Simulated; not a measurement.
Reactions of `CC#CC[SiH3]`.

Computed with an electronic-structure code on PBE0-D4/def2-TZVP structures; ΔE is electronic, products minus reactants. CBS: MP2 limit from def2 TZ/QZ plus the TZ coupled-cluster correction, frozen cores. This one scheme is used for every species, atoms too. No spin–orbit coupling; open shells (•) take unrestricted orbitals. Spin–orbit coupling would lower the free atoms: a little for C, Si. One conformer a species, not always the lowest.

```
                                                         reaction  CCSD(T)/CBS(def2) (kcal/mol)
`CC#CC[SiH3]` + `COB(S)O[SiH3]` → `[SiH3]OB(S)O[SiH3]` + `CC#CCC`                         -33.1
                                    `CC#CC[SiH3]` → `CC#C[SiH2]C`                             ?
                              `CC#CC[SiH3]` + H₂ → `CC#CC` + SiH₄                          -5.9
 `CC#CC[SiH3]` + `C[O][AlH][SH]` → `C[O][AlH][S][SiH3]` + `CC#CC`                         -15.6
                                `CC#CC[SiH3]` → 4 C• + 8 H• + Si•                             ?
   `CC#CC[SiH3]` + `[F][AlH][SH]` → `[F][AlH][S][SiH3]` + `CC#CC`                         -15.6
            `CC#CC[SiH3]` + `C=C(O)O` → `C=C(O)OC` + `C#CC[SiH3]`                          13.7
        `CC#CC[SiH3]` + `FCN[SiH3]` → `FCN[SiH2][SiH3]` + `CC#CC`                             ?
                        `CC#CC[SiH3]` + H₂S → `CC#CS` + `C[SiH3]`                           4.1
                          `CC#CC[SiH3]` + H₂ → `C#CC[SiH3]` + CH₄                         -11.8
```

Problem. Fill in the missing values. (Best estimate.)

Solution. Computed: `CC#CC[SiH3]` → `CC#C[SiH2]C`: -16.9 kcal/mol; `CC#CC[SiH3]` → 4 C• + 8 H• + Si•: +1211.3 kcal/mol; `CC#CC[SiH3]` + `FCN[SiH3]` → `FCN[SiH2][SiH3]` + `CC#CC`: -0.5 kcal/mol.

Largest T1 diagnostic: 0.013, for `[SiH3]OB(S)O[SiH3]`.

Wall-clock times of runs on species here (2 to 13 atoms): PBE0-D4/def2-TZVP relaxation (21 runs), 0.15 to 99 s each on 2 to 4 threads, plus one NVIDIA H100 GPU for 2 of the runs; PBE0-D4/def2-TZVP vibrational analysis (15 runs), 0.15 s to 3.1 min each on 2 to 4 threads. They ran on various AMD EPYC, Arm Neoverse and Intel Xeon processors (where recorded). Some hosts and some GPUs were shared, so the times are rough. The program was a development build.
